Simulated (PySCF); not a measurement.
Isomers C9H9FN2:

A. `C1(F)=CC=CC=C1N1CCC=N1`
B. `N#C[C@@H]1CCC[C@@H]2[C@@H](C#N)[C@]12F`
C. SMILES Fc1n2cc(CC)nc2ccc1
D. `C1=CC(F)=CC(N2CCC=N2)=C1`
E. SMILES C(C)n1ncc2cc(F)ccc12
F. `InChI=1S/C9H9FN2/c1-12(2)9-3-5(10)8(4-11)6(9)7(8)9/h3,6-7H,1-2H3/t6-,7+,8-,9-`

Spectrum 1. $^{1}$H NMR (500 MHz, computed): δ 8.09 (m, 1H), 7.32 (m, 1H), 7.29 (m, 1H), 6.89 (m, 1H), 6.48 (t, 1H), 4.16 (m, 2H), 3.01 (m, 2H). $^{13}$C{$^{1}$H} NMR (computed): δ 155.3 (C), 137.8 (CH), 135.1 (C), 130.6 (CH), 123.0 (CH), 122.7 (CH), 122.3 (CH), 48.4 (CH2), 37.2 (CH2).

Spectrum 2. $^{1}$H NMR (500 MHz, computed): δ 7.73 (d, 1H), 7.48 (m, 1H), 6.71 (m, 1H), 6.55 (t, 1H), 6.07 (m, 1H), 3.67 (m, 2H), 3.06 (m, 2H). $^{13}$C{$^{1}$H} NMR (computed): δ 173.9 (C), 148.1 (C), 138.9 (CH), 136.2 (CH), 114.1 (CH), 109.7 (CH), 99.8 (CH), 45.9 (CH2), 36.3 (CH2).

Spectrum 3. $^{1}$H NMR (500 MHz, computed): δ 5.29 (m, 1H), 4.58 (s, 2H), 2.33 (s, 6H). $^{13}$C{$^{1}$H} NMR (computed): δ 178.7 (C), 118.3 (C), 99.5 (CH), 64.1 (C), 63.8 (CH), 45.0 (CH3), 25.4 (C).

Spectrum 4. $^{1}$H NMR (500 MHz, computed): δ 8.01 (m, 1H), 7.70 (m, 1H), 7.54 (m, 1H), 7.45 (m, 1H), 4.59 (q, 2H), 1.42 (t, 3H). $^{13}$C{$^{1}$H} NMR (computed): δ 167.2 (C), 139.7 (C), 135.6 (CH), 131.7 (C), 119.7 (CH), 113.0 (CH), 111.3 (CH), 47.2 (CH2), 17.7 (CH3).

Spectrum 5. $^{1}$H NMR (500 MHz, computed): δ 7.70 (d, 1H), 7.43 (m, 1H), 7.40 (m, 1H), 6.70 (m, 1H), 2.93 (q, 2H), 1.36 (t, 3H). $^{13}$C{$^{1}$H} NMR (computed): δ 159.3 (C), 158.2 (C), 151.7 (C), 128.3 (CH), 119.3 (CH), 105.3 (CH), 98.2 (CH), 27.7 (CH2), 20.3 (CH3).

Spectrum 6. $^{1}$H NMR (500 MHz, computed): δ 3.54 (m, 1H), 2.09 (m, 1H), 1.99 (m, 1H), 1.86 (m, 1H), 1.80 (m, 1H), 1.54 (m, 1H), 1.50 (m, 1H), 1.49 (m, 1H), 1.13 (m, 1H). $^{13}$C{$^{1}$H} NMR (computed): δ 124.6 (C), 120.9 (C), 83.7 (C), 32.8 (CH), 32.0 (CH), 30.1 (CH2), 25.2 (CH2), 18.5 (CH2), 14.5 (CH).

- PBE0/pcSseg-1 with gauge-including orbitals
- GFN2-xTB geometry
- run in PySCF
- averaged over atoms made equivalent by symmetry, fast rotation or ring inversion, in vacuum, one conformer, non-relativistic

Scale: $^{1}$H (31.72 ppm) and $^{13}$C (186.93 ppm) against TMS (reference shieldings calculated alike). Splittings of carbon signals by F and P are missing where no couplings were computed. Where no couplings were computed, multiplicities follow the n + 1 count of equivalent neighbours, and m marks all less simple cases (inequivalent or close neighbours, rings, F or P nearby). Shifts are as computed. Against solution values, carbons near 30 ppm lie about +3 ppm off and those near 130 ppm about +5 ppm. Of 1211 compounds with measured shifts, 218 miss one by over three times the rms of a fit or turn the order of signals round; such compounds aren't used in these exercises.

Question: Which spectrum belongs to which compound?

Answer: 1–A, 2–D, 3–F, 4–E, 5–C, 6–B.

- Spectrum 1 (A): 9 $^{13}$C signals; δC 155.3 is an aromatic carbon bearing fluorine; δC 135.1 is an aromatic carbon bearing nitrogen.
- Spectrum 2 (D): 9 $^{13}$C signals; δC 173.9 is an aromatic carbon bearing fluorine; δC 148.1 is an aromatic carbon bearing nitrogen.
- Spectrum 3 (F): 7 $^{13}$C signals; δC 118.3 is a nitrile carbon; δC 64.1 is a three-membered-ring carbon.
- Spectrum 4 (E): 9 $^{13}$C signals; δC 167.2 is an aromatic carbon bearing fluorine; δC 47.2 is an sp3 CH2 bonded to N.
- Spectrum 5 (C): 9 $^{13}$C signals; δC 158.2 is an aromatic carbon bearing fluorine; δC 128.3 is an aromatic CH.
- Spectrum 6 (B): 9 $^{13}$C signals; δC 124.6 is a nitrile carbon; δC 120.9 is a nitrile carbon.

Time and hardware: 6 timed runs behind this (PBE0/pcSseg-1 NMR shielding; inputs of 21 atoms) took 52 s to 2.8 min of wall time each (median 86 s), on one thread of Arm Neoverse N1 or Arm Neoverse V2 (where recorded). Some hosts were shared with other jobs, which can slow a run.
